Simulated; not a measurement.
Results of a calculation; reference values are marked as such.
Species: Am+. Configuration: [Rn] 5f7 6f1 (not the ground configuration).

Code: a radial shooting solver on a logarithmic mesh with Libxc functionals. Model: Dirac Kohn-Sham, PBEsol, spin-unpolarised, spherical densities, finite nucleus; open shells fill j = l - 1/2 first; Fermi nuclear charge, rms radius 5.9048 fm.

Energy parts (eV):
| part | energy |
|---|---|
| total | -829629.11 |
| kinetic | 1032536.72 |
| electron-nucleus | -2155939.38 |
| Hartree | 307394.85 |
| exchange-correlation | -13621.31 |

Orbitals (lengths in bohr, moments of r in powers of bohr; r(90%) holds 90 % of the orbital's charge):
orbital  occ.  eigenvalue (eV)      <r^2>  r(90%)   <1/r>  small-component weight
1s1/2       2        -125047.3  0.0002393  0.0242   129.7                1.37e-01
2s1/2       2        -23650.86   0.003504  0.0854   33.05                3.25e-02
2p1/2       2        -22862.58   0.002393  0.0737   33.07                3.28e-02
2p3/2       4        -18370.76   0.003553  0.0878   23.65                2.73e-02
3s1/2       2        -6037.589    0.02269   0.207   11.99                1.12e-02
3p1/2       2        -5671.505    0.02028   0.199   11.91                1.12e-02
3p3/2       4        -4627.922    0.02636   0.226   9.415                9.60e-03
3d3/2       4        -4042.933    0.01969   0.201   9.320                9.50e-03
3d5/2       6        -3834.949    0.02130   0.209   8.833                9.10e-03
4s1/2       2        -1572.343     0.1045   0.435   5.145                4.13e-03
4p1/2       2        -1404.418     0.1037   0.437   5.040                4.03e-03
4p3/2       4        -1127.844     0.1304   0.489   4.182                3.41e-03
4d3/2       4        -859.3148     0.1287   0.495   4.006                3.20e-03
4d5/2       6        -808.9687     0.1371   0.510   3.835                3.05e-03
4f5/2       6        -455.3845     0.1282   0.512   3.581                2.71e-03
4f7/2       8        -441.9023     0.1322   0.519   3.517                2.65e-03
5s1/2       2        -359.9755     0.4398   0.885   2.307                1.37e-03
5p1/2       2        -292.9002     0.4739   0.924   2.197                1.27e-03
5p3/2       4        -224.7987     0.5975    1.04   1.874                1.05e-03
5d3/2       4        -126.1512     0.7454    1.18   1.652                8.48e-04
5d5/2       6        -116.0274     0.7984    1.22   1.585                7.99e-04
6s1/2       2         -60.4084      2.165    1.98  0.9609                3.27e-04
6p1/2       2         -41.0016      2.723    2.24  0.8490                2.59e-04
6p3/2       4         -30.3711      3.676    2.61  0.7122                1.91e-04
5f5/2       6         -12.8407      2.153    2.15   1.029                3.67e-04
5f7/2       1         -11.6820      2.328    2.24  0.9963                3.47e-04
6f5/2       1          -2.4670      86.45    12.6  0.1304                5.65e-06
6f7/2       0          -2.4587      87.15    12.6  0.1303                5.92e-06

The highest occupied level is 6f5/2 at -2.467 eV. Summed over all electrons, <r^2> = 142.7 bohr^2, which gives a Langevin (diamagnetic) susceptibility term of -113 x 10^-6 cm^3/mol. The electron density at the nucleus is 7.871e+06 e/bohr^3. The density falls to 0.001 e/bohr^3 at r = 3.77 bohr.

The run behind this took 0.26 s of wall time on one thread (processor not recorded).
